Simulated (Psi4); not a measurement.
C3H3 (SMILES C#C[CH2-]), charge -1, singlet, geometry from GFN2-xTB (a gas-phase anion, which may not be bound at this level).

Psi4 was given this input:
```
memory 2 GB

molecule {
-1 1
C    -0.00058846   -0.06735310    0.13145175
C     0.01272709    0.42165409    1.28692893
C    -0.00916618   -0.23508926   -1.20054090
H     0.00817204   -0.08669387    2.25254432
H     0.90933867   -0.33006222   -1.78374476
H    -0.93534543   -0.29851433   -1.77583821
}

set {
  basis sto-3g
  freeze_core true
  mp2_type conv
  scf_type pk
  puream true
  d_convergence 1e-8
}

energy('mp2')
print_variables()
```

**Question.** Give the MP2 correlation energy at the level Psi4 with MP2/STO-3G.

**Answer.** -0.1801 Eh

**Question.** What is the computed total energy (MP2/STO-3G)?

**Answer.** -113.8065 Eh

A gas-phase anion may not be bound at this level; its values then depend on the basis.
